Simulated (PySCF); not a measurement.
Quadrupole couplings in `[H][Ru]([H])(<-[C-]#[O+])(<-[C-]#[O+])(<-[C-]#[O+])<-[C-]#[O+]`, C$_{4}$H$_{2}$O$_{4}$Ru

Cartesian coordinates in Å; atom numbers follow the order of the lines, from 1:
```xyz
11

Ru    0.1177   -0.0048    0.1133
H     0.2189    0.0082    1.7454
C     0.3050   -0.0219   -1.8372
O     0.4725   -0.0342   -2.9631
H     1.7482    0.0037    0.2336
C    -1.8352   -0.0151    0.2760
O    -2.9634   -0.0227    0.4281
C     0.3830    1.8858    0.3751
O     0.6134    2.9759    0.6026
C     0.3995   -1.8882    0.4050
O     0.6385   -2.9722    0.6523
```

Calculated values (PySCF 2.14.0): field gradients with picture change, PBE0/pcSseg-1 (x2c-TZVPall-2c with s functions decontracted on Ru), two-component X2C with spin–orbit coupling (screened-nuclear two-electron part), gas phase, Gaussian nuclear model, structure from PBE0-D3(BJ)/def2-SVP.

Quadrupole moments (barn): 17O -0.02558.

Q: Give Vzz, the asymmetry η and eQq/h.

A: 
| nucleus | atoms | Vzz (au) | η | eQq/h (MHz) |
| --- | --- | --- | --- | --- |
| 17O | O4/O7 | -0.302 | 0.37 | 1.81 |
| 17O | O9/O11 | -0.265 | 0.15 | 1.59 |

Q: What do the heavy atoms' gradients become without picture change?

A: 
| atoms | with picture change | without |
| --- | --- | --- |
| Ru1 | 0.845 | 0.818 |

Vzz in au. Without picture change the untransformed operator acts on decoupled orbitals, whose amplitude near the nucleus is too large, though p and d parts of opposite sign can make the total fall.

Timing: the PySCF run behind this (11 atoms in its input) took 10 min of wall time on one thread of Arm Neoverse N1, with a peak memory of 1.6 GiB. The host was shared with other jobs, which can slow a run.
